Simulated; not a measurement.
Stepwise reaction of `[CH3][Ti]([CH3])([Cl])[Cl]` with hydrogen chloride, as a gas-phase model of exchange steps in deposition or etching. ΔE in kJ/mol; ΔG adds harmonic PBE0-D4 terms to CCSD(T)/CBS, at 1 bar.

Gas-phase electronic energies from the program, PBE0-D4/def2-TZVP geometries. CCSD(T)/CBS is the MP2 limit (def2-TZVPP, def2-QZVPP) plus CCSD(T) − MP2 in def2-TZVPP, frozen cores. This one scheme is used for every species. DFT in def2-TZVPP. B3LYP here is the variant with VWN-RPA as its local correlation; programs differ in this. For Ti outer-core shells are correlated without core-valence functions, which leaves a few kJ/mol of doubt a bond. Scalar relativity is left out up to krypton.

```json
{"step": "1", "reaction": "`[CH3][Ti]([CH3])([Cl])[Cl]` + HCl → `[CH3][Ti]([Cl])([Cl])[Cl]` + CH₄", "PBE-D4": "-196.6", "B3LYP-D4": "-196.2", "ωB97M-V": "-187.7", "CCSD(T)/CBS": "-191.3", "ΔG(400 K)": "-169.8"}
{"step": "2", "reaction": "`[CH3][Ti]([Cl])([Cl])[Cl]` + HCl → `[Cl][Ti]([Cl])([Cl])[Cl]` + CH₄", "PBE-D4": "-180.1", "B3LYP-D4": "-175.6", "ωB97M-V": "-162.9", "CCSD(T)/CBS": "-166.1", "ΔG(400 K)": "-145.1"}
```

Task: By hand: ΔE of the 2 steps together at CCSD(T)/CBS.

Result: (-191.3) + (-166.1) = -357.4 kJ/mol, or -178.7 kJ/mol a step.

In ΔE each step is higher than the one before. All are downhill at CCSD(T)/CBS. ΔG lies between -169.8 and -145.1 kJ/mol a step. PBE-D4 differs from CCSD(T)/CBS by -14.0 to -5.3 kJ/mol a step. Only this route is followed, and other bonds may react first. Isolated molecules leave out the surface, adducts and barriers. Largest T1 diagnostic: 0.025.

Wall times of runs on species here (2 to 11 atoms): PBE-D4/def2-TZVPP single point (5 runs), 0.25 to 3.3 s each; B3LYP-D4/def2-TZVPP single point (5 runs), 0.25 to 7.5 s each; PBE0-D4/def2-TZVP relaxation (5 runs), 0.65 to 22 s each; CCSD(T)/def2-TZVPP single point (5 runs), 0.25 s to 3.8 min each. They ran on 2 to 4 threads of various AMD EPYC, Arm Neoverse and Intel Xeon processors (where recorded). Some hosts were shared, so the times are rough. The program was a development build.
